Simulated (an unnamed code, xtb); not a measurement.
PBE against CCSD(T) for [GeH3]+, multiplicity 1. Each level is taken at its own relaxed geometries (xtb for GFN2-xTB; the unnamed code for the rest; where no basis is named, def2-TZVP; correlated levels with the program's default frozen cores; DFT functionals carry a dispersion term only where D3 is named; B3LYP without a tag has the VWN-RPA local term).

The structure compared is the lowest at CCSD(T) among those that both levels reach and that pass the checks made (modes over 15 cm⁻¹, clear bonding, no singlet with degenerate open orbitals and, where defined, T1 under 0.022 for singlets or 0.03 for open shells and <S²> within 0.1 of the pure value). Its geometry at CCSD(T):

```xyz
4

Ge     0.0000     0.0000     0.0001
H      1.5188     0.0000    -0.0001
H     -0.7594     1.3154    -0.0001
H     -0.7594    -1.3154    -0.0001
```
Charge +1, spin multiplicity 1.

| quantity | GFN2-xTB | B3LYP/6-31G* | HF | PBE | r2SCAN | MP2/6-31G* | MP2 | CCSD(T) |
|---|---|---|---|---|---|---|---|---|
| mean Ge–H bond (Å) | 1.533 | 1.533 | 1.513 | [?] | 1.519 | 1.525 | 1.510 | 1.519 |
| highest mode (cm⁻¹) | 1891 | 2220 | 2373 | [?] | 2267 | 2298 | 2343 | 2287 |
| harmonic zero-point energy (kcal/mol) | 10.83 | 12.97 | 13.97 | [?] | 13.20 | 13.44 | 13.67 | 13.33 |

Question: Estimate the withheld PBE values from the levels shown.

Answer: 
- mean Ge–H bond (Å), PBE: 1.535
- highest mode (cm⁻¹), PBE: 2190
- harmonic zero-point energy (kcal/mol), PBE: 12.74

PBE − CCSD(T): mean Ge–H bond (Å) +0.016; highest mode (cm⁻¹) -97; harmonic zero-point energy (kcal/mol) -0.59.

The ab initio and DFT runs are restricted. Only some starts were tried; other isomers or loose complexes may lie lower. Modes are matched by rank, not by symmetry. 

CCSD(T) is a level with limits of its own, so these are differences from it and not errors. Atoms up to krypton are treated without relativity. Differences are taken before rounding.
Bonds are judged by distance (1.2 times the sum of covalent radii, 1.32 for bridging hydrogen, 1.5 where pieces are held stiffly; atoms across a flat four-ring of two O, N, S or halogen bridges, and doubly bridged s-block atoms, are not joined).
